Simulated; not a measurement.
Reactions of CH₅InSe, SMILES `C[Se][InH2]`.

Program: an electronic-structure code. Geometries: PBE0-D4/def2-TZVP. ΔE: electronic, gas phase. CCSD(T)/CBS adds triple-zeta CCSD(T) − MP2 to the extrapolated MP2 energy (def2 sets, frozen cores). This one scheme is used for every species. Functionals use def2-TZVPP. Elements past krypton have def2 core potentials. For As, Br, In, Se outer-core shells are correlated without core-valence functions, which leaves a few kJ/mol of doubt a bond. Scalar relativity is left out up to krypton. One conformer a species, not always the lowest.

```json
{"reaction": "`C[Se][InH2]` + `C[SiH3]` → `C[SiH2][Se]C` + `[InH3]`", "ωB97X-V (eV)": "0.52", "ωB97M-V (eV)": "0.52", "HF/CBS(def2) (eV)": "0.62", "r2SCAN-D4 (eV)": "0.57"}
{"reaction": "`C[Se][InH2]` + `CC=S` → `C[Se]CC=S` + `[InH3]`", "ωB97X-V (eV)": "1.49", "ωB97M-V (eV)": "1.49", "HF/CBS(def2) (eV)": "1.70", "r2SCAN-D4 (eV)": "1.50"}
{"reaction": "`C[Se][InH2]` + `FB(F)Br` → `C[Se]B(F)F` + `[Br][InH2]`", "ωB97X-V (eV)": "-0.33", "ωB97M-V (eV)": "-0.30", "HF/CBS(def2) (eV)": "-0.41", "r2SCAN-D4 (eV)": "-0.30"}
{"reaction": "`C[Se][InH2]` + arsine → `C[Se][AsH2]` + `[InH3]`", "ωB97X-V (eV)": "0.83", "ωB97M-V (eV)": "0.83", "HF/CBS(def2) (eV)": "0.86", "r2SCAN-D4 (eV)": "0.87"}
{"reaction": "`C[Se][InH2]` + BH₃ → `B[Se]C` + `[InH3]`", "ωB97X-V (eV)": "0.10", "ωB97M-V (eV)": "0.09", "HF/CBS(def2) (eV)": "0.31", "r2SCAN-D4 (eV)": "0.06"}
{"reaction": "`C[Se][InH2]` + `[SiH3]SCS` → `CSCS[SiH3]` + `[SeH][InH2]`", "ωB97X-V (eV)": "-0.19", "ωB97M-V (eV)": "-0.20", "HF/CBS(def2) (eV)": "-0.15", "r2SCAN-D4 (eV)": "-0.20"}
```

(1) Give the CCSD(T)/CBS values in the same order. (An estimate is asked.)

Largest T1 diagnostic: 0.016, for `CC=S`.

Answers

(1) The calculation gave: 0.61, 1.56, -0.27, 0.94, 0.17, -0.16 eV.

Wall times of runs on species here (4 to 13 atoms): PBE0-D4/def2-TZVPP single point (16 runs), 0.35 to 14 s each; B97M-V/def2-TZVPP single point (15 runs), 1 to 33 s each; PBE0-D4/def2-TZVP relaxation (16 runs), 1.4 s to 6.5 min each; PBE0-D4/def2-TZVP vibrational analysis (15 runs), 3.5 s to 7.5 min each. They ran on 2 to 4 threads of various AMD EPYC, Arm Neoverse and Intel Xeon processors (where recorded). Some hosts were shared with other jobs. The program was a development build.
